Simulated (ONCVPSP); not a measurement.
## lawrencium, ONCV: configuration errors across variants

| Property | Result |
| --- | --- |
| Element | lawrencium |
| Generator | ONCVPSP 4.0.1 |
| Type | optimised norm-conserving Vanderbilt (ONCV) |
| Functional | PBE |
| Relativity | fully relativistic |
| Frozen core | [Xe] 4f14 5d10 |
| Valence charge | 25 |
| Reference configuration | 5f14 6s2 6p6 7s2 7p0.75 (charge +0.25) |
| Partial waves | 6s+7s: rc 2.15 bohr, ncon 4, nbas 8, qcut 6.8 1/bohr, 2 projectors; 6p+7p: rc 2.80 bohr, ncon 4, nbas 9, qcut 3.9 1/bohr, 2 projectors; d scattering state at 0.32 Ha: rc 2.80 bohr, ncon 3, nbas 7, qcut 2.9 1/bohr, 2 projectors, debl 4 Ha; 5f: rc 0.95 bohr, ncon 4, nbas 7, qcut 11.2 1/bohr, 2 projectors, debl 1.6 Ha |
| Local potential | polynomial inside 0.75 bohr (lpopt 5, dvloc0 2 Ha) |
| Core correction | Teter function, fcfact 3.25, rcfact 1.4 |

Open shells are filled in proportion to 2j + 1.

In the d channel the program set the typed energies aside and used -0.139, 3.861 Ha (j = l + 1/2; the other j can differ).

All-electron excitation energies from the reference (eV): (1) 5f14 6s2 6p6 7s2 7p1 -0.620; (2) 5f14 6s2 6p6 7s2 7p0 3.388; (3) 5f14 6s2 6p6 7s1 7p0 18.207; (4) 5f14 6s2 6p6 7s0 7p3 9.055.

1 further variants failed, have other tests or too few solved ones, and are left out.

A true bound ghost makes a file unfit for plane-wave use even where its test errors are small: the radial tests pick states by their node count and pass the ghost by.

Errors AE − PS in meV (a dash: test not solved or not reliable):

| change | (1) | (2) | (3) | (4) | bound ghosts | GHOST(+) flags above zero |
| --- | --- | --- | --- | --- | --- | --- |
| base | 0.0 | -0.1 | -2.3 | -5.2 | s, p3/2, d5/2, p1/2, d3/2 | s, d5/2, f7/2, d3/2 |
| d: qcut 3.3 | 0.0 | -0.1 | -2.3 | -5.2 | s, p3/2, d5/2, p1/2, d3/2 | s, d5/2, f7/2 |
| f: rc 1.12 | 0.0 | -0.1 | -2.3 | -5.2 | s, p3/2, d5/2, p1/2, d3/2 | s, d5/2, d3/2, f5/2 |
| local potential polynomial inside 0.75 bohr (lpopt 5, dvloc0 7.5 Ha) | 0.0 | -0.1 | -2.3 | -5.2 | s, p3/2, d5/2, p1/2, d3/2 | s, d5/2, d3/2, f5/2 |
| p: rc 2.04 | 0.0 | 0.0 | +0.4 | -1.5 | s, p3/2, d5/2, p1/2, d3/2 | s, d5/2, f7/2, d3/2 |
| f: qcut 16.7 | 0.0 | -0.1 | -2.3 | -5.1 | s, p3/2, d5/2, p1/2, d3/2 | s, d5/2, d3/2 |
| core correction Teter function, fcfact 2.4, rcfact 1.4 | 0.0 | -0.1 | -2.3 | -5.1 | s, p3/2, d5/2, p1/2, d3/2 | s, d5/2, f7/2, d3/2 |

Give the same row for: core correction Teter function, fcfact 3.25, rcfact 1.72.

0.0, -0.1, -3.4, -9.7; bound ghosts: s, p3/2, d5/2, p1/2, d3/2; GHOST(+) flags above zero: s, d5/2, f7/2, d3/2.

Timing: 8 timed runs behind this took 13 to 17 s of wall time each (median 13 s), on one thread (processor not recorded).
